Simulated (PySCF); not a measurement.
One change to the structure, seen by NMR

Starting compound: SMILES CN(C)[SiH](C)N(C)C, C5H16N2Si.

$^{1}$H NMR (400 MHz, computed): δ 4.81 (q, 1H), 2.55 (s, 12H), -0.04 (d, 3H). $^{13}$C{$^{1}$H} NMR (computed): δ 38.9 (CH3), -3.6 (CH3).

Theoretical values (PySCF 2.14.0 with density-fitted response routines): GFN2-xTB structure, σ from GIAO-PBE0/pcSseg-1. Isolated molecule, one conformer, no relativistic terms, one averaged value for each set of equivalent atoms.

Scale: $^{1}$H (σ = 31.72 ppm) and $^{13}$C (σ = 186.93 ppm) against TMS (reference shieldings calculated alike). Where no couplings were computed, multiplicities follow the n + 1 count of equivalent neighbours, and m marks all less simple cases (inequivalent or close neighbours, rings, F or P nearby). Shifts are as computed. Against solution values, carbons near 30 ppm lie about +3 ppm off and those near 130 ppm about +5 ppm. Of 1309 compounds with measured shifts, 239 miss one by over three times the rms of a fit or turn the order of signals round; such compounds aren't used in these exercises. OH and NH positions are gas-phase values without hydrogen bonding to other molecules.

Product 1. $^{1}$H NMR (400 MHz, computed): δ 12.18 (d, 1H), 4.81 (d, 1H), 2.75 (s, 12H). $^{13}$C{$^{1}$H} NMR (computed): δ 250.7 (CH), 40.3 (CH3).

Product 2. $^{1}$H NMR (400 MHz, computed): δ 4.86 (s, 1H), 2.67 (s, 3H), 2.55 (s, 12H), -0.04 (br s, 1H). $^{13}$C{$^{1}$H} NMR (computed): δ 38.6 (CH3), 29.2 (CH3).

Product 3. $^{1}$H NMR (400 MHz, computed): δ 2.52 (s, 12H), -0.07 (s, 6H). $^{13}$C{$^{1}$H} NMR (computed): δ 38.9 (CH3), -3.1 (CH3).

Product 4. $^{1}$H NMR (400 MHz, computed): δ 4.96 (q, 1H), 4.65 (s, 3H), 2.71 (s, 3H), 2.55 (s, 6H), 0.14 (d, 3H). $^{13}$C{$^{1}$H} NMR (computed): δ 38.7 (CH3), 31.8 (CH3), -2.5 (CH3).

Question: Each product comes from one edit: C replaced by Si (`CN(C)[Si@@H](C)N(C)[SiH3]`); CH2 replaced by C=O (`CN(C)[SiH](C=O)N(C)C`); H on Si replaced by CH3 (`CN(C)[Si](C)(C)N(C)C`); NH inserted into a Si-C bond (`CN[SiH](N(C)C)N(C)C`). Which is which?

Answer: 
- Product 1: CH2 replaced by C=O, CN(C)[SiH](C=O)N(C)C. δH 12.18: hydrogen on a carbonyl carbon. δH 2.75: hydrogen on a methyl carbon bonded to N; its carbon carries N, an electronegative neighbour.
- Product 2: NH inserted into a Si-C bond, CN[SiH](N(C)C)N(C)C. δH 2.67, 2.55: hydrogen on a methyl carbon bonded to N; its carbon carries N, hence the downfield position. δH -0.04: hydrogen on a nitrogen bonded to C, Si; exchangeable; this is the value without hydrogen bonding to other molecules.
- Product 3: H on Si replaced by CH3, CN(C)[Si](C)(C)N(C)C. δH 2.52: hydrogen on a methyl carbon bonded to N; its carbon carries N, an electronegative neighbour. δH -0.07: hydrogen on a methyl carbon bonded to Si; an electropositive neighbour shields it, as in TMS itself.
- Product 4: C replaced by Si, CN(C)[Si@@H](C)N(C)[SiH3]. δH 2.71, 2.55: hydrogen on a methyl carbon bonded to N; its carbon carries N, hence the downfield position. δH 0.14: hydrogen on a methyl carbon bonded to Si; an electropositive neighbour shields it, as in TMS itself.

Run times: 5 timed runs behind this (PBE0/pcSseg-1 NMR shielding; inputs of 23 to 27 atoms) took 47 s to 2.2 min of wall time each (median 1.8 min), on one thread of Arm Neoverse N1 or Arm Neoverse V2. The hosts were shared with other jobs, which can slow a run.
